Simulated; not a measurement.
Geometry optimisation, DFT LDA, scalar-relativistic, plane waves, PAW.

Input file:

```yaml
crystal:
  lattice:
    - [5.048742, 0.0, 0.0]
    - [2.524371, 4.372339, 0.0]
    - [0.0, 0.0, 17.776426]
  atoms:
    - { symbol: H, position: [0.1666667, 0.1666667, 0.0562543] }
    - { symbol: H, position: [0.6666667, 0.1666667, 0.0562543] }
    - { symbol: H, position: [0.1666667, 0.6666667, 0.0562543] }
    - { symbol: H, position: [0.6666667, 0.6666667, 0.0562543] }
    - { symbol: C, position: [0.1666667, 0.1666667, 0.118134] }
    - { symbol: C, position: [0.6666667, 0.1666667, 0.118134] }
    - { symbol: C, position: [0.1666667, 0.6666667, 0.118134] }
    - { symbol: C, position: [0.6666667, 0.6666667, 0.118134] }
    - { symbol: C, position: [-0.1666667, 0.3333333, 0.147121] }
    - { symbol: C, position: [0.3333333, 0.3333333, 0.147121] }
    - { symbol: C, position: [-0.1666667, 0.8333333, 0.147121] }
    - { symbol: C, position: [0.3333333, 0.8333333, 0.147121] }
    - { symbol: C, position: [-0.1666667, 0.3333333, 0.234082] }
    - { symbol: C, position: [0.3333333, 0.3333333, 0.234082] }
    - { symbol: C, position: [-0.1666667, 0.8333333, 0.234082] }
    - { symbol: C, position: [0.3333333, 0.8333333, 0.234082] }
    - { symbol: C, position: [0.0, 0.0, 0.2630689] }
    - { symbol: C, position: [0.5, 0.0, 0.2630689] }
    - { symbol: C, position: [0.0, 0.5, 0.2630689] }
    - { symbol: C, position: [0.5, 0.5, 0.2630689] }
    - { symbol: H, position: [0.0, 0.5, 0.3249487] }
    - { symbol: H, position: [0.5, 0.5, 0.3249487] }
    - { symbol: C, position: [0.6640647, 0.6935033, 0.3986418] }
    - { symbol: F, position: [0.8892041, 0.734865, 0.3737273] }
    - { symbol: F, position: [0.3978078, 0.9184654, 0.3737273] }
    - { symbol: F, position: [0.705421, 0.4272235, 0.3737273] }
    - { symbol: F, position: [0.6640647, 0.6935033, 0.47346] }
basis:
  ecutwfc: 420.0
kpoints:
  mp_grid: { grid: [3, 3, 1] }
hamiltonian:
  xc: lda
  pseudopotentials: { kind: paw, paw: { folder: soft_1 } }
scf:
  occupations: { method: fermi_dirac, width: 0.05 }
  lower_state_search: "off"
relax:
  f_tol: 0.03
  max_steps: 60
  adjacent_minimum: "off"
  constraints: [{ sites: [0, 1, 2, 3, 4, 5, 6, 7, 8, 9, 10, 11] }]
```

Run as:

```bash
$ dft run input.yaml --threads 2 --pin off --max-ram 5120MiB --backend cpu --events-out ev --progress --plain --runs-dir out
```

Problem. Where does it end, and by what steps?

Solution. It converged. Limits of this set-up: coarse k mesh, thin slab, slab without dipole correction, no dispersion correction for a molecule that may bind weakly, PAW files made for another functional. After 13 steps the energy has fallen by 5.590 eV; F27 moved furthest, 1.62 Å.

```json
{"step": "0", "energy less start (eV)": "0.0000", "largest force component (eV/Å)": "6.423", "accepted": "yes"}
{"step": "1", "energy less start (eV)": "-3.4824", "largest force component (eV/Å)": "2.892", "accepted": "yes"}
{"step": "2", "energy less start (eV)": "-4.6554", "largest force component (eV/Å)": "1.121", "accepted": "yes"}
{"step": "3", "energy less start (eV)": "-5.1248", "largest force component (eV/Å)": "0.541", "accepted": "yes"}
{"step": "4", "energy less start (eV)": "-5.3683", "largest force component (eV/Å)": "0.281", "accepted": "yes"}
{"step": "5", "energy less start (eV)": "-5.4820", "largest force component (eV/Å)": "0.361", "accepted": "yes"}
{"step": "6", "energy less start (eV)": "-5.5339", "largest force component (eV/Å)": "0.184", "accepted": "yes"}
{"step": "7", "energy less start (eV)": "-5.5592", "largest force component (eV/Å)": "0.121", "accepted": "yes"}
{"step": "8", "energy less start (eV)": "-5.5726", "largest force component (eV/Å)": "0.091", "accepted": "yes"}
{"step": "9", "energy less start (eV)": "-5.5813", "largest force component (eV/Å)": "0.146", "accepted": "yes"}
{"step": "10", "energy less start (eV)": "-5.5873", "largest force component (eV/Å)": "0.141", "accepted": "yes"}
{"step": "11", "energy less start (eV)": "-5.5891", "largest force component (eV/Å)": "0.074", "accepted": "yes"}
{"step": "12", "energy less start (eV)": "-5.5897", "largest force component (eV/Å)": "0.038", "accepted": "yes"}
{"step": "13", "energy less start (eV)": "-5.5899", "largest force component (eV/Å)": "0.006", "accepted": "yes"}
```

```xyz
27
Lattice="5.0487 0.0000 0.0000 2.5244 4.3723 0.0000 0.0000 0.0000 17.7764" Properties=species:S:1:pos:R:3
H 1.262 0.729 1.000
H 3.787 0.729 1.000
H 2.524 2.915 1.000
H 5.049 2.915 1.000
C 1.262 0.729 2.100
C 3.787 0.729 2.100
C 2.524 2.915 2.100
C 5.049 2.915 2.100
C 0.000 1.457 2.615
C 2.524 1.457 2.615
C 1.262 3.644 2.615
C 3.787 3.644 2.615
C 0.000 1.424 4.165
C 2.524 1.424 4.164
C 1.263 3.625 4.223
C 3.786 3.625 4.220
C 0.000 -0.033 4.501
C 2.524 -0.034 4.501
C 1.263 2.147 4.660
C 3.786 2.147 4.660
H 1.264 2.131 5.765
H 3.785 2.132 5.764
C 5.083 4.096 7.927
F 6.171 4.530 7.327
F 4.014 4.619 7.365
F 5.026 2.778 7.844
F 5.120 4.446 9.202
```

Run time: 87 s on 2 threads of Arm Neoverse V1 (shared host), peak memory 0.61 GiB.
